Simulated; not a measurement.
The input:
Input:
```yaml
crystal:
  periodic: [false, false, false]
  atoms:
    - {symbol: P, position_ang: [-0.00000000, -0.00000000, -1.02596741]}
    - {symbol: P, position_ang: [0.00000000, 0.00000000, 0.87502951]}
    - {symbol: H, position_ang: [0.00000000, 0.00000000, 2.26406841]}
basis:
  gaussian:
    orbitals: 6-31G
hamiltonian:
  xc: pbe
total_charge: 1
```

What does this run give for the total energy, number of basis functions?


The total energy is -682.5335 Eh and the number of basis functions is 28.
